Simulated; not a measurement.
Reactions of `B[SiH](B)CF`.

Computed with an electronic-structure code on PBE0-D4/def2-TZVP structures; ΔE is electronic, products minus reactants. CBS: MP2 limit from def2 TZ/QZ plus the TZ coupled-cluster correction, frozen cores. This one scheme is used for every species. DFT in def2-TZVPP. For Ga outer-core shells are correlated without core-valence functions, which leaves a few kJ/mol of doubt a bond. Scalar relativity is left out up to krypton. Each species was taken in one conformer, which may not be the lowest.

```json
{"reaction": "`B[SiH](B)CF` + CH₄ → `B[SiH](C)CF` + BH₃", "CCSD(T)/CBS(def2) (kJ/mol)": "-4"}
{"reaction": "`B[SiH](B)CF` + H–F → `B[SiH](B)F` + `CF`", "CCSD(T)/CBS(def2) (kJ/mol)": "?"}
{"reaction": "`B[SiH](B)CF` + `B[SiH2]O` → `BO[SiH2]B` + `B[SiH2]CF`", "CCSD(T)/CBS(def2) (kJ/mol)": "-157"}
{"reaction": "`B[SiH](B)CF` → `BCB[SiH2]F`", "CCSD(T)/CBS(def2) (kJ/mol)": "-290"}
{"reaction": "`B[SiH](B)CF` + `[SH][GaH][Cl]` → `B[S][GaH][Cl]` + `B[SiH2]CF`", "CCSD(T)/CBS(def2) (kJ/mol)": "?"}
{"reaction": "`B[SiH](B)CF` + `C=C=CN` → `BNC=C=C` + `B[SiH2]CF`", "CCSD(T)/CBS(def2) (kJ/mol)": "?"}
{"reaction": "`B[SiH](B)CF` → `B[SiH2]B` + `[CH]F`", "CCSD(T)/CBS(def2) (kJ/mol)": "375"}
{"reaction": "`B[SiH](B)CF` + `CSC=N` → `BN=CSC` + `B[SiH2]CF`", "CCSD(T)/CBS(def2) (kJ/mol)": "-132"}
{"reaction": "`B[SiH](B)CF` + `C[SiH3]` → `B[SiH](B)[SiH2]C` + `CF`", "CCSD(T)/CBS(def2) (kJ/mol)": "-44"}
{"reaction": "`B[SiH](B)CF` + H₂ → `B[SiH2]B` + `CF`", "CCSD(T)/CBS(def2) (kJ/mol)": "-44"}
```

**Question.** Fill in the missing values. (Estimate.)

**Answer.** The program gave: `B[SiH](B)CF` + H–F → `B[SiH](B)F` + `CF`: -143.7 kJ/mol; `B[SiH](B)CF` + `[SH][GaH][Cl]` → `B[S][GaH][Cl]` + `B[SiH2]CF`: -102.5 kJ/mol; `B[SiH](B)CF` + `C=C=CN` → `BNC=C=C` + `B[SiH2]CF`: -170.3 kJ/mol.

Largest T1 diagnostic: 0.018, for `[CH]F`.

Wall times of runs on species here (2 to 15 atoms): PBE0-D4/def2-TZVPP single point (22 runs), 0.05 to 19 s each on 2 to 4 threads; PBE0-D4/def2-TZVP relaxation (22 runs), 0.15 s to 2.3 min each on 2 to 4 threads; CCSD(T)/def2-TZVPP single point (22 runs), 0.1 s to 20 min each on 2 to 4 threads, plus one NVIDIA H100 GPU for one of the runs; PBE0-D4/def2-TZVP vibrational analysis (19 runs), 0.15 s to 7 min each on 2 to 4 threads. They ran on various Arm Neoverse and Intel Xeon processors (where recorded). Some hosts and some GPUs were shared with other jobs. The program was a development build.
